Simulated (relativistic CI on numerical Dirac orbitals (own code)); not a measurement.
**Radial parameters of Og LXXXIII**

Calculated at this level of theory: Dirac-Coulomb-Breit CI, separate exchange-only KLI orbitals for each configuration, a model potential for QED, unscaled Slater integrals (own radial code, finite nucleus).

Slater integrals F^k, G^k are unscaled and averaged over j, outside the closed core [Ar] 3d10; ζ comes from projecting the Hamiltonian with its Breit term on Σ l·s of the shell.

- 4s²4p⁵4d: ζ(4p) = 6.9227e+06, F^2(4p,4d) = 456810, G^1(4p,4d) = 550690, G^3(4p,4d) = 353050, ζ(4d) = 688790 cm⁻¹; <r>(4p) = 0.2108, <r^2>(4p) = 0.05101, <r>(4d) = 0.2144, <r^2>(4d) = 0.05281 (bohr units).
- 4s²4p⁵4f: ζ(4p) = 6.9139e+06, F^2(4p,4f) = 477120, G^2(4p,4f) = 355690, G^4(4p,4f) = 266320, ζ(4f) = 159050 cm⁻¹; <r>(4p) = 0.2109, <r^2>(4p) = 0.05105, <r>(4f) = 0.1946, <r^2>(4f) = 0.04251 (bohr units).
- 4s4p⁶4d: G^2(4s,4d) = 456310, ζ(4d) = 690360 cm⁻¹; <r>(4s) = 0.1936, <r^2>(4s) = 0.04255, <r>(4d) = 0.2143, <r^2>(4d) = 0.05279 (bohr units).

Averages of the first 10 configurations, taken without configuration mixing, which lowers the lowest level and can move excited configurations by several eV; other configurations of the list can lie among them:

```csv
Configuration,Parity,States,Average energy above the lowest level (eV)
4s²4p⁶,even,1,0.2
4s²4p⁵4d,odd,60,890.6
4s²4p⁵4f,even,84,1391.5
4s4p⁶4d,even,20,2003.4
4s4p⁶4f,odd,28,2504.1
4s²4p⁵5s,odd,12,2561.0
4p⁶4d²,even,45,4016.6
4p⁵4d³,odd,720,4902.4
4p⁵4d²4f,even,3780,5393.8
4p⁵4d²5s,odd,540,6578.1
```

Timing: the run behind this needed 2.1 s on one thread of Intel Xeon Platinum 8375C (Ice Lake). The host was shared with other jobs, which can slow a run.
